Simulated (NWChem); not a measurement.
```csv
,SMILES,formula,geometry optimised at
A,CCOB(F)F,C2H5BF2O,PBE0/def2-SVP
B,NC(C)C,C3H9N,PBE0/def2-SVP
C,OCCB(F)F,C2H5BF2O,PBE0/def2-SVP
D,C[C@H](O)B(F)F,C2H5BF2O,PBE0/def2-SVP
```

Task: Rank by dipole moment, lowest first, as NWChem gives it at B3LYP/def2-TZVP. Flexible species stand in one conformer each, which need not be the lowest.

Result: B (1.30 D), C (1.58 D), A (2.45 D), D (2.79 D)
